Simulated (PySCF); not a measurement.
NMR parameters of In(SbMe3)H3

In(SbMe3)H3, C3H12InSb.

Geometry:
```
atom   x (Å)   y (Å)   z (Å)
 In1   0.025   0.022  -3.073
 Sb2  -0.009  -0.004  -0.088
  C3   1.129   1.487   0.963
  C4  -1.874   0.235   0.955
  C5   0.712  -1.743   0.948
  H6   1.021   1.348   2.048
  H7   0.769   2.485   0.680
  H8   2.188   1.399   0.682
  H9  -2.322   1.200   0.680
 H10  -2.561  -0.570   0.661
 H11  -1.705   0.200   2.040
 H12   0.121  -2.618   0.645
 H13   1.763  -1.916   0.678
 H14   0.628  -1.598   2.034
 H15   1.759  -0.028  -3.231
 H16  -0.790   1.549  -3.266
 H17  -0.880  -1.448  -3.297
```

GIAO calculations in PySCF 2.14 on the PBE0-D3(BJ)/def2-SVP structure: isolated species, scalar relativity only through the core potential, equivalent atoms averaged; basis pcSseg-1 (def2-TZVP on In, def2-TZVP on Sb).

Task: Give the isotropic shieldings (ppm) with KT2, PBE0.

Result: 
| atoms | environment | KT2 | PBE0 |
| --- | --- | --- | --- |
| C3/C4/C5 | carbon bonded to Sb, 3 H | 176.2 | 179.1 |
| H15/H16/H17 | hydrogen on a In bonded to Sb | 26.40 | 26.67 |
| H6/H7/H8/H9/H10/H11/H12/H13/H14 | hydrogen on a carbon bonded to Sb | 30.33 | 30.47 |
| HOMO–LUMO gap (eV) | – | 5.21 | 7.18 |

Task: And the chemical shifts, against references computed in the same way?

Result: 
| atoms | nucleus, reference | KT2 | PBE0 |
| --- | --- | --- | --- |
| C3/C4/C5 | ¹³C, TMS | 7.0 | 5.3 |
| H15/H16/H17 | ¹H, TMS | 4.78 | 4.60 |
| H6/H7/H8/H9/H10/H11/H12/H13/H14 | ¹H, TMS | 0.85 | 0.80 |

Task: Which part of the shielding of C3/C4/C5 depends on the functional?

Result: Diamagnetic: KT2 254, PBE0 252 ppm; paramagnetic: KT2 -78, PBE0 -73 ppm.

In, Sb is described by an effective core potential, so it has no shielding of its own here; spin–orbit effects on the atoms bonded to it, which can be large, are absent, and the values of these neighbours are rough.

Of two timed runs behind this (inputs of 17 atoms), the shorter took 36 s of wall time and the longer 42 s, on one thread of Arm Neoverse V2. The hosts were shared, so the times are rough.
